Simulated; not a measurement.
Q: The mean radii <r> (bohr) of the occupied orbitals of an atom or ion are listed with their occupations. Method: non-relativistic Kohn-Sham, exchange-only PBE, spin-polarised, spherical densities, point nucleus; computed with a radial shooting solver on a logarithmic mesh with Libxc functionals.

| orbital | occ. | <r> |
|---|---|---|
| 1s | 2 | 0.01642 |
| 2s | 2 | 0.06771 |
| 2p | 6 | 0.05703 |

Name the element and its charge. Open shells, if any, are filled with parallel spins first.

A: Z = 92, uranium, charge +82: U82+ in [Ne]. The 1s radius gives Z: for a bare nucleus <r> = 1.5/Z, 0.0163 bohr for Z = 92, and screening makes it slightly larger (0.01642 here). The occupations add up to 10, and the charge is Z minus that.

The calculation behind this took 0.12 s of wall time on one thread (processor not recorded).
